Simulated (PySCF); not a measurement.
**Quadrupole couplings in `[OH][Ag]1([OH])<-[NH]=CC=[NH]->1`, C$_{2}$H$_{6}$AgN$_{2}$O$_{2}$**

Geometry (Å), atoms numbered from 1 in this order:
```xyz
13

Ag   -0.651   -0.655    0.011
N     1.366   -0.468    0.032
C     1.791    0.790   -0.001
C     0.799    1.783   -0.032
N    -0.460    1.362   -0.038
H     2.030   -1.234    0.041
H     2.859    1.032   -0.003
H     1.043    2.850   -0.050
H    -1.224    2.028   -0.050
O    -2.595   -0.661    0.042
H    -2.828   -1.455   -0.459
O    -0.662   -2.599   -0.001
H    -1.438   -2.826    0.530
```

Spin multiplicity 2.

[PySCF 2.14 with density-fitted X2C routines: field gradients with picture change; PBE0/pcH-1 (dyall-v2z on Ag), spin–orbit X2C-1e with SNSO screening, gas phase, finite nuclei, structure from PBE0-D3(BJ)/def2-SVP]

Quadrupole moments (barn): 17O -0.02558, 14N 0.02044.

(1) Give Vzz, the asymmetry η and eQq/h.

(2) What do the heavy atoms' gradients become without picture change?

## Answers

(1) 
| nucleus | atoms | Vzz (au) | η | eQq/h (MHz) |
| --- | --- | --- | --- | --- |
| 17O | O10/O12 | -1.832 | 0.52 | 11.01 |
| 14N | N2/N5 | 0.363 | 0.95 | 1.74 |

(2) 
| atoms | with picture change | without |
| --- | --- | --- |
| Ag1 | 0.522 | 0.375 |

Vzz in au. Without picture change the untransformed operator acts on decoupled orbitals, whose amplitude near the nucleus is too large, though p and d parts of opposite sign can make the total fall.

Timing: the PySCF run behind this (13 atoms in its input) took 12 min of wall time on one thread of Intel Xeon Platinum 8488C, with a peak memory of 1.7 GiB. The host was shared with other jobs, which can slow a run.
